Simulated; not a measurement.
CH5BClFSSi, SMILES `BCS[SiH](F)Cl`. The species carries charge 0 and has multiplicity 1.

```xyz
11

B     1.1065    0.8513    0.4565
C     1.4275   -0.5373   -0.1504
S     0.0097   -0.8659    1.0039
Si   -1.6803   -0.1522   -0.0986
F    -2.8482   -1.1704    0.2527
Cl   -1.3627   -0.2152   -2.1034
H     1.6912    1.2560    1.4149
H     0.3646    1.5760   -0.1529
H     1.1616   -0.8059   -1.1674
H     2.2601   -1.1208    0.2350
H    -2.1299    1.1844    0.3095
```

List the harmonic frequencies (cm⁻¹, unscaled) at PBE0-D4/def2-TZVP. (An estimate is asked.)

Computed: 72, 121, 156, 221, 231, 288, 332, 488, 585, 610, 649, 711, 782, 831, 906, 935, 979, 1006, 1051, 1094, 1216, 1448, 2306, 2544, 2654, 3134, 3216.

Is this a minimum?

Yes, all 27 modes are real.

Give the ideal-gas thermochemistry at 298.15 K and 1 bar (rigid rotor, harmonic oscillator; point group C1, symmetry number 1).

Zero-point energy 170.9 kJ/mol; H(298) − E = 194.4 kJ/mol; entropy 373.0 J/(mol·K), of which translation 170.7, rotation 120.0, vibration 82.3; G(298) − E = 83.2 kJ/mol. Modes under 100 cm⁻¹ are hindered rotations or soft bends, so the harmonic entropy is rough.

And at 400, 500, 600, 800 and 1000 K?


```csv
T (K),H − E (kJ/mol),S (J/mol/K),G − E (kJ/mol)
400,208.3,412.9,43.1
500,224.0,447.9,0.1
600,241.3,479.4,-46.3
800,279.3,533.9,-147.8
1000,320.5,579.8,-259.3
```

Rotational constants (cm⁻¹)?

0.08694, 0.05074, 0.037.

Wall-clock times of runs on this molecule (11 atoms): PBE0-D4/def2-TZVP relaxation, 48 s; PBE0-D4/def2-TZVP vibrational analysis, 4.2 min. They ran on 4 threads of Arm Neoverse V1. The hosts were shared with other jobs. The program was a development build.
